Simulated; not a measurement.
A set of 12 reactions (ligand exchange), with CCSD(T)/CBS values in kJ/mol:

```
                                                                    reaction      ΔE
    `FC1=C[SiH]1[GaH2]` + `CN[SiH3]` → `C[N]([SiH3])[GaH2]` + `FC1=C[SiH2]1`   -49.4
                       `C[SiH2]C(=N)Cl` + `N=CF` → `C[SiH2]/N=C/F` + `N=CCl`   -39.1
                 `OB(O)[O][InH2]` + `CC[TeH]` → `CC[Te]B(O)O` + `[OH][InH2]`   112.0
                                `CC[SiH2]CO` + H₂Se → `OC[SiH2][SeH]` + `CC`   -74.8
                                 `N[Si](F)(F)S` + H–F → `F[Si](F)(F)S` + NH₃   -71.4
                                     `CC[SiH2]CO` + NH₃ → `N[SiH2]CO` + `CC`   -61.5
                       `[CH3][GaH][SnH3]` + H–F → `[CH3][GaH][F]` + `[SnH4]`   -42.3
      `N[SiH2][GeH2][Cl]` + `[OH][GeH3]` → `N[SiH2][O][GeH3]` + `[Cl][GeH3]`  -107.1
`N[SiH2][SiH2]N` + `[NH2][GeH2][NH2]` → `N[SiH2][NH][GeH2][NH2]` + `N[SiH3]`   -87.6
                       `N[SiH2][GeH2][Cl]` + NH₃ → `N[SiH2]N` + `[Cl][GeH3]`   -44.3
                       `CC[CH2][AlH2]` + `OB1CC1` → `[AlH2][O]B1CC1` + `CCC`  -161.2
              `FC1=C[SiH]1[GaH2]` + `OBCF` → `FCB[O][GaH2]` + `FC1=C[SiH2]1`   -99.3
```

Program: an electronic-structure code. Geometries: PBE0-D4/def2-TZVP. ΔE: electronic, gas phase. CCSD(T)/CBS is the MP2 limit (def2-TZVPP, def2-QZVPP) plus CCSD(T) − MP2 in def2-TZVPP, frozen cores. This one scheme is used for every species. DFT in def2-TZVPP. B3LYP here is the variant with VWN-RPA as its local correlation; programs differ in this. Elements past krypton have def2 core potentials. For Ga, Ge, In, Se, Sn, Te outer-core shells are correlated without core-valence functions, which leaves a few kJ/mol of doubt a bond. Scalar relativity is left out up to krypton. One conformer a species, not always the lowest. Close contacts that the SMILES don't draw, and that count in the energies: In···O 2.43 Å in `OB(O)[O][InH2]`; Ga···F 2.18 Å in `FCB[O][GaH2]`.

Give the mean, mean absolute and largest difference (level minus CCSD(T)/CBS, kJ/mol) for: r2SCAN-D4, B3LYP-D4, ωB97X-V, ωB97M-V, B2PLYP, PBE, PBE0, B3LYP, MP2/def2-TZVPP, CCSD/def2-TZVPP, CCSD(T)/def2-TZVPP, HF/def2-QZVPP, SCS-MP2/def2-QZVPP, MP2/CBS(def2). (Best estimate.)

The program gave:
```tsv
level	mean	mean absolute	largest
r2SCAN-D4	0.0	4.2	-16.3
B3LYP-D4	0.1	4.2	-12.2
ωB97X-V	-1.2	4.2	-21.0
ωB97M-V	-1.1	3.8	-15.1
B2PLYP	-4.2	5.0	-17.9
PBE	7.7	12.1	23.8
PBE0	5.5	8.4	19.8
B3LYP	-1.9	6.9	-19.2
MP2/def2-TZVPP	-4.9	4.9	-10.1
CCSD/def2-TZVPP	-2.5	4.6	-12.0
CCSD(T)/def2-TZVPP	-1.5	3.1	-10.6
HF/def2-QZVPP	-12.8	18.8	-33.1
SCS-MP2/def2-QZVPP	-6.3	6.4	-11.2
MP2/CBS(def2)	-3.3	4.4	-8.3
```

The largest T1 diagnostic in the set is 0.017, for `[OH][InH2]` (customary mark 0.02).

CCSD(T)/CBS is a level of theory with its own doubt, and the functionals carry their triple-zeta basis error, so these figures describe this set and don't rank the functionals.

Wall-clock times of runs on species here (2 to 15 atoms): PBE0-D4/def2-TZVPP single point (39 runs), 0.15 to 6.5 s each on 2 to 4 threads, plus one NVIDIA H100 GPU for 2 of the runs; r2SCAN-D4/def2-TZVPP single point (39 runs), 0.5 to 9 s each on 2 to 4 threads, plus one NVIDIA H100 GPU for 2 of the runs; wB97X-V/def2-TZVPP single point (39 runs), 0.4 to 12 s each on 2 to 4 threads, plus one NVIDIA H100 GPU for 2 of the runs; CCSD(T)/def2-QZVPP single point (10 runs), 0.75 s to 5.7 min each on 2 to 4 threads, plus one NVIDIA H100 GPU for 3 of the runs; PBE0-D4/def2-TZVP relaxation (39 runs), 0.76 to 79 s each on 2 to 4 threads, plus one NVIDIA H100 GPU for 2 of the runs; PBE0-D4/def2-TZVP vibrational analysis (35 runs), 1.2 s to 4.2 min each on 2 to 4 threads. They ran on various AMD EPYC, Arm Neoverse and Intel Xeon processors (where recorded). Some hosts and some GPUs were shared, and the program was a development build.
